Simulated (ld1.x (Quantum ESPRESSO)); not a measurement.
BP86 RRKJ dataset for Co, scalar-relativistic all-electron reference.

The input file (ld1.x (Quantum ESPRESSO) 7.5):

```
&input
   title='Co', zed=27., rel=1, dft='BP', iswitch=3,
   config='[Ar] 3d7 4s1 4p1 4f-2',
   nld=4, rlderiv=3.70, eminld=-3.0, emaxld=5.0, deld=0.02
 /
 &inputp
   pseudotype=2, tm=.false., rho0=0.01, lloc=1,
   nlcc=.true., new_core_ps=.true.,
   file_pseudopw='Co.UPF', file_wfcaegen='ae.wfc', file_wfcncgen='nc.wfc', file_beta='beta', file_chi='chi'
 /
4
4S  1  0   1.00   0.00  1.55  1.55  0.0
3D  3  2   7.00   0.00  1.15  1.15  0.0
4F  4  3  -2.00   0.45  3.35  3.35  0.0
4P  2  1   1.00   0.00  3.40  3.40  0.0
 &test
   configts(1)='3d7 4s1 4p1'
 /
```

Command:

```bash
ld1.x < Co.in > Co.out
```

Resulting log (shortened: banner, matrices, multipoles, cross overlaps and the repeated all-electron block are left out):

```
[... start of the log left out ...]
     Exc  =    -119.449620 Ry,     -59.724810 Ha,   -1625.194875 eV

     normalization and overlap integrals

     s(1S/1S) =  1.000000  <r> =   0.0562  <r2> =    0.0042  r(max) =   0.0366
     s(2S/2S) =  1.000000  <r> =   0.2554  <r2> =    0.0770  r(max) =   0.2131
     s(2P/2P) =  1.000000  <r> =   0.2249  <r2> =    0.0621  r(max) =   0.1723
     s(3S/3S) =  1.000000  <r> =   0.7737  <r2> =    0.6915  r(max) =   0.6648
     s(3P/3P) =  1.000000  <r> =   0.8161  <r2> =    0.7865  r(max) =   0.6816
     s(3D/3D) =  1.000000  <r> =   1.0593  <r2> =    1.5084  r(max) =   0.6648
     s(4S/4S) =  1.000000  <r> =   2.8040  <r2> =    9.1461  r(max) =   2.2629
     s(4P/4P) =  1.000000  <r> =   4.0245  <r2> =   19.3203  r(max) =   3.0931

     ------------------------ End of All-electron run ------------------------

     --------------------- Generating NC pseudopotential ---------------------

      Generating local pot.: lloc=1, matching radius rcloc =   3.4000

      Computing core charge for nlcc:

       r > 0.44 : true rho core
      Core charge pseudized with two Bessel functions
      Integrated core pseudo-charge :  11.61
     Message from routine compute phi:
     negative determinant

      ld=   1.100821 f2ae  1.052748 faenor  0.083780
           0        1194        1193   99.899345491426374

 %%%%%%%%%%%%%%%%%%%%%%%%%%%%%%%%%%%%%%%%%%%%%%%%%%%%%%%%%%%%%%%%%%%%%%%%%%%%%%
     Error in routine compute_chi (1):
     n is too large
 %%%%%%%%%%%%%%%%%%%%%%%%%%%%%%%%%%%%%%%%%%%%%%%%%%%%%%%%%%%%%%%%%%%%%%%%%%%%%%

     stopping ...
```

The run stopped because the Bessel-function wave could not be built (negative determinant in compute_phi), and the routine for χ then failed on it.

The run took about 0.14 s on one core of a shared server CPU.
